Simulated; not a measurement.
Interaction energy ladder

The pair of Cl⁻ (SMILES [Cl-], atom 1) and CO2 (SMILES O=C=O, atoms 2–4), both closed shells, in one local arrangement (a lower one may exist), relaxed at PBE0-D4/def2-TZVPD:

```xyz
4
angstrom
Cl 0.0965 0.0289 -2.1396
O 0.7005 -0.9014 0.7812
C -0.0280 -0.0084 0.6199
O -0.7691 0.8809 0.7387
```

Basis: def2-TZVPPD, with def2-QZVPPD for the basis limit; cores frozen in the correlated methods. B3LYP uses VWN-RPA correlation. Extrapolation: Hartree–Fock as exp(−7.88 √X), correlation as X^−2.97. Interaction energies count from these two fragments, frozen as in the pair, with the counterpoise correction; negative means bound.

Problem. What is the interaction energy by CCSD(T) at an estimated basis limit (MP2 extrapolated from triple and quadruple zeta, plus CCSD(T) − MP2 in triple zeta)? (An estimate is asked for; the value comes from the calculation.)

Solution. Computed: -42.6 kJ/mol. Hartree–Fock alone gives -32.6 kJ/mol at the basis limit. It counts from the two fragments frozen as in the pair.

The same quantity by other methods in triple zeta, and each one's difference from that estimate:
```
   method  E_int (kJ/mol)  difference
   PBE-D4           -48.8        -6.1
revPBE-D4           -46.7        -4.0
  BLYP-D4           -46.2        -3.6
r2SCAN-D4           -49.1        -6.5
   B97M-V           -45.6        -2.9
  PBE0-D4           -48.1        -5.5
 B3LYP-D4           -46.8        -4.2
 HSE06-D4           -48.0        -5.4
  wB97X-V           -45.0        -2.4
  wB97M-V           -45.8        -3.1
   B2PLYP           -38.5         4.2
       HF           -32.1        10.6
      MP2           -37.8         4.9
     CCSD           -36.8         5.8
  CCSD(T)           -37.9         4.7
```
Differences are method less estimate.

Problem. Which atoms make the shortest contact between the fragments?

Solution. Cl1 and C3, 2.76 Å apart.

Energy to bend the free fragments (PBE0-D4 minima) into their shapes in the pair, CCSD(T)/def2-TZVPPD: CO2 13.2 kJ/mol. This must be added to the interaction energy to get the binding energy from relaxed fragments.

Basis-set superposition shift (counterpoise-corrected less uncorrected): CCSD(T) 3.7; MP2 3.4; HF 0.2; PBE0-D4 0.3; wB97M-V 0.3 kJ/mol.

T1 diagnostic: at most 0.020.

For scale, one of the runs: CCSD(T)/def2-TZVPPD, 168 basis functions, launched by `dft run in.yaml --threads 2 --pin off --events-out ev --progress --plain --max-ram 5222MiB`. Time: 10 s of wall clock on 2 CPU threads of an Intel Xeon 6975P-C; the host was shared. Peak host memory: 1.1 GiB.
